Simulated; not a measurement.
Compare A (`C[O][Al]([CH3])[F]`) with its isomer B (`C[O][AlH][CH2]F`).

Computed with an electronic-structure code on PBE0-D4/def2-TZVP structures; ΔE is electronic, products minus reactants. CCSD(T)/CBS is the MP2 limit (def2-TZVPP, def2-QZVPP) plus CCSD(T) − MP2 in def2-TZVPP, frozen cores. Functionals use def2-TZVPP. B3LYP here is the variant with VWN-RPA as its local correlation; programs differ in this. One conformer a species, not always the lowest.

(1) Which isomer does CCSD(T)/CBS put lower? Give the gap. (Estimate.)

(2) Give E(B) − E(A) in kcal/mol with PBE0-D4, B2PLYP, MP2/def2-TZVPP, PBE-D4, ωB97M-V, r2SCAN-D4, B3LYP-D4. (Estimate.)

Largest T1 diagnostic: 0.012.

## Answers

(1) Computed: A, by 76.2 kcal/mol.

(2) The calculation gave: PBE0-D4 73.0, B2PLYP 75.3, MP2/def2-TZVPP 78.7, PBE-D4 71.4, ωB97M-V 73.9, r2SCAN-D4 75.2, B3LYP-D4 73.1. None reverses the order clearly.

From PBE to PBE0 (25 % exact exchange), in def2-TZVPP and without D4, E(B) − E(A) moves by +1.7 kcal/mol. In def2-TZVPP, CCSD(T) changes the Hartree–Fock value by +1.6 kcal/mol (the triples alone add −0.1 kcal/mol) and MP2 changes it by +4.9 kcal/mol.

Wall times of runs on species here (11 atoms): PBE-D4/def2-TZVPP single point (2 runs), 1.7 to 3.4 s each; CCSD(T)/def2-TZVPP single point (2 runs), 1.8 to 3.8 min each. They ran on 4 threads of Arm Neoverse N1 or Arm Neoverse V2. The hosts were shared, and the program was a development build.
